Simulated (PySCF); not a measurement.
Someone meant to run CAMB3LYP/6-31G* run with PySCF on B2O2, triplet, at a GFN2-xTB geometry (a higher spin typed on purpose: for a closed-shell molecule this is an excited state).

PySCF was given this input:
```python
from pyscf import gto, scf, dft

mol = gto.M(
    atom='''
O    -1.829708   -0.040889   -0.401387
B    -0.812165    0.004215    0.257964
B     0.812165   -0.004215   -0.257964
O     1.829708    0.040889    0.401387
''',
    basis='6-31g*',
    charge=0,
    spin=2,
    verbose=3,
)

mf = dft.UKS(mol)
mf.xc = 'camb3lyp'
mf.omega = 0.6236
mf.kernel()
```

The log (banner, timings and long lists left out):

```
converged SCF energy = -199.896848957889  <S^2> = 2.0312185  2S+1 = 3.0207406
```

Problem. Find the mistake and give the fix.

Solution. Omega was given in inverse ångström, but PySCF reads inverse bohr. The run ends without an error, but with the wrong result: -199.89685 Eh against -199.94291 Eh for the correct input (28.90 kcal/mol). Signs: <S^2> 2.03 in place of 2.02. Mend: drop the line or give bohr^-1.
```diff
 mf.xc = 'camb3lyp'
-mf.omega = 0.6236
 mf.kernel()
```
